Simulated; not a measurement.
Values are calculated unless marked as measured or tabulated.
All-electron atom: Ac+ in [Hg] 6p5.75 7s2 7p0.25 (fractional occupations, a model configuration).

Level of theory: Dirac Kohn-Sham, SOGGA, spin-unpolarised, spherical densities, finite nucleus; open shells fill j = l - 1/2 first; Fermi nuclear charge, rms radius 5.6697 fm (a radial shooting solver on a logarithmic mesh with Libxc functionals).

Energy parts (hartree):
total: -25765.9233
kinetic: 30990.1599
electron-nucleus: -65972.0916
Hartree: 9658.8529
exchange-correlation: -442.8444

Orbitals (lengths in bohr, moments of r in powers of bohr; r(max) is where P^2 peaks; r(90%) holds 90 % of the orbital's charge):
orbital  occ.  eigenvalue (hartree)      <r^2>    r(max)  r(90%)
1s1/2       2             -3922.268  0.0002876  0.008620  0.0265
2s1/2       2             -723.6446   0.004259   0.05106  0.0939
2p1/2       2             -697.6726   0.002952   0.03672  0.0815
2p3/2       4             -578.3186   0.004121   0.04527  0.0945
3s1/2       2             -180.6416    0.02754    0.1439   0.228
3p1/2       2             -168.7080    0.02480    0.1334   0.220
3p3/2       4             -141.4581    0.03098    0.1505   0.244
3d3/2       4             -122.0892    0.02335    0.1160   0.219
3d5/2       6             -116.4645    0.02500    0.1206   0.226
4s1/2       2             -45.08685     0.1289    0.3211   0.484
4p1/2       2             -39.74290     0.1291    0.3172   0.488
4p3/2       4             -32.75941     0.1576    0.3508   0.539
4d3/2       4             -24.11602     0.1588    0.3393   0.551
4d5/2       6             -22.82091     0.1681    0.3491   0.566
4f5/2       6             -11.49077     0.1666    0.2998   0.587
4f7/2       8             -11.16457     0.1714    0.3042   0.595
5s1/2       2              -9.90467     0.5718    0.6752    1.01
5p1/2       2              -7.88816     0.6283    0.6976    1.07
5p3/2       4              -6.31853     0.7700    0.7700    1.18
5d3/2       4              -3.36890      1.015    0.8441    1.38
5d5/2       6              -3.14162      1.080    0.8687    1.42
6s1/2       2              -1.77962      2.839     1.463    2.26
6p1/2       2              -1.21421      3.592     1.606    2.57
6p3/2    3.75              -0.95896      4.553     1.796    2.90
7s1/2       2              -0.35404      16.76     3.524    5.52
7p1/2    0.25              -0.23753      23.96     4.160    6.64
7p3/2       0              -0.20333      29.30     4.597    7.33

The highest occupied level is 7p1/2 at -6.463 eV. Summed over all electrons, <r^2> = 91.13 bohr^2, which gives a Langevin (diamagnetic) susceptibility term of -72.2 x 10^-6 cm^3/mol.

Time and hardware: the run behind this took 0.17 s of wall time on one thread (processor not recorded).
